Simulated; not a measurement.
**Which isomer of CH4AlF3O gives these data?**

These gas-phase data were calculated for one isomer of CH4AlF3O at PBE0-D4/def2-SVP (harmonic, unscaled wavenumbers; equilibrium rotational constants with average atomic masses):

* rotational constants: 4.947, 1.478, 1.254 GHz
* all wavenumbers above 1500 cm⁻¹: 3802, 3202, 3102, 2013, 1517

Candidates:

(1) `C[OH+][Al-]([F])([F])[F]`, a singlet
(2) `FC[OH+][AlH-]([F])[F]`, a singlet

Question: Which structure fits?

Answer: Candidate (2). The band at 2013 cm⁻¹ lies where the Al–H stretch is expected; (1) has no mode between 1700 and 2050 cm⁻¹.

The same quantities for all candidates:

```
     rotational constants (GHz)   wavenumbers above 1500 cm⁻¹  E above the lowest, PBE0-D4/def2-SVP (kcal/mol)
(1)         3.253, 2.048, 1.952        3829, 3225, 3198, 3086                                              0.0
(2)         4.947, 1.478, 1.254  3802, 3202, 3102, 2013, 1517                                             54.3
```

Harmonic stretches to hydrogen usually lie a few per cent above observed fundamentals. Each candidate is one conformer. Programs: an electronic-structure code.

Run times: 4 timed runs behind this (inputs of 10 atoms) took 46 s to 1.8 min of wall time each, on 2 threads of Arm Neoverse V1. Launch command: `dft run input.yaml --threads 2 --pin off --max-ram 5220MiB --events-out events.jsonl --progress --plain --runs-dir runs`. The hosts were shared, so the times are rough. The program was a development build.
